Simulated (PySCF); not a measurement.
C2H10Ga2O2, singlet, at a GFN2-xTB geometry (such geometries of metal compounds can be far from the true shape).

Input for PySCF:
```python
from pyscf import gto, scf

mol = gto.Mole()
mol.atom = '''
    Ga    1.46277704   -0.25689119   -0.02286225
    Ga   -1.46772919    0.28640224   -0.20417473
    O     0.21763087    1.25248104    0.03527047
    C     0.45917358    2.63707123    0.27971933
    H     1.34972456    2.74675217    0.90595294
    H     0.61718755    3.16656778   -0.66400551
    H    -0.40255524    3.07195260    0.79505032
    H     2.11469829   -0.48051900    1.35995838
    H     2.22821843   -0.29267559   -1.36260812
    O    -0.23089643   -1.22988886   -0.15459538
    C    -0.49277585   -2.63188593   -0.12324978
    H    -1.47069655   -2.80969659    0.33426539
    H    -0.49192127   -3.04031612   -1.13771159
    H     0.28025229   -3.13418361    0.46610250
    H    -2.31657865    0.34140993    1.08565313
    H    -2.03024358    0.49666626   -1.62596650
'''
mol.basis = 'sto-3g'
mol.verbose = 3
mol.build()

mf = scf.RHF(mol)
mf.kernel()
```

Problem. What does this run give for the HOMO energy, number of basis functions, total energy, nuclear repulsion energy, Mulliken (on the basis functions themselves) charges in atom order, dipole moment?

Solution. 
The HOMO energy is -6.59 eV. The number of basis functions is 66. The total energy is -4030.2171 Eh, the nuclear repulsion energy is 810.5397 Eh and the Mulliken (on the basis functions themselves) charges in atom order comes out as Ga1 0.49, Ga2 0.49, O3 -0.39, C4 -0.04, H5 0.07, H6 0.07, H7 0.07, H8 -0.14, H9 -0.13, O10 -0.39, C11 -0.04, H12 0.07, H13 0.07, H14 0.07, H15 -0.14, H16 -0.13. The dipole moment is 0.35 D.
